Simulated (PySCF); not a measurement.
# SMILES C=CC(=C)/C(Br)=C\C, C7H9Br

Geometry (Å), atoms numbered from 1 in this order:
```xyz
17

C     1.958    1.142   -0.076
C     0.899    1.056   -0.872
C    -0.085   -0.018   -0.828
C    -1.135   -0.052   -1.649
C     0.128   -1.105    0.150
Br    1.146   -2.585   -0.546
C    -0.299   -1.138    1.402
C    -1.080   -0.038    2.037
H     2.166    0.404    0.681
H     2.658    1.956   -0.154
H     0.715    1.813   -1.623
H    -1.306    0.726   -2.373
H    -1.850   -0.857   -1.623
H    -0.086   -1.994    2.028
H    -0.549    0.333    2.914
H    -2.047   -0.415    2.370
H    -1.238    0.785    1.345
```

Method used: GIAO B97-2/pcSseg-1 magnetisability, rotational g tensor and spin-rotation constants, non-relativistic, gas phase in PySCF. Geometry: GFN2-xTB.

The calculation is non-relativistic, which matters for the atoms heavier than Zn.

Q: What are the magnetisability and the molar susceptibility?

A: Isotropic -1435 × 10⁻³⁰ J/T², or -86.4 × 10⁻⁶ cm³/mol; principal values -1716, -1382, -1208 × 10⁻³⁰ J/T², anisotropy 447 × 10⁻³⁰ J/T² (root of half the summed squared differences of the principal values). The susceptibility is in cgs units.

Q: Split it along the inertial axes a, b, c into diamagnetic and paramagnetic parts about the centre of mass, with the quadrupole moment.

A: 
```csv
axis,χ (10⁻⁶ cm³/mol),diamagnetic (10⁻⁶ cm³/mol),paramagnetic (10⁻⁶ cm³/mol),summed x² of all electrons (Å²),quadrupole Θ (D Å)
a,-94.4,-867.0,772.6,215.0,-2.48
b,-82.1,-1249.0,1166.9,124.9,+1.85
c,-82.8,-1442.1,1359.3,79.4,+0.63
```
Anisotropies 2χaa − χbb − χcc = -23.8 and 2χbb − χaa − χcc = +12.9 × 10⁻⁶ cm³/mol. Θ is traceless in Buckingham's convention.

Q: And the rotational g tensor?

A: 
```tsv
axis	rotational constant (GHz)	g	nuclear part	electronic part
a	1.6794	-0.0066	0.6029	-0.6095
b	1.0043	-0.0109	0.5396	-0.5506
c	0.8659	-0.0089	0.5441	-0.5529
```
Asymmetric top; isotopes 79Br, 12C, 1H; no vibrational averaging.

The PySCF run behind this (17 atoms in its input) took 98 s of wall time on one thread of Arm Neoverse N1, with a peak memory of 1 GiB. The host was shared with other jobs, which can slow a run.
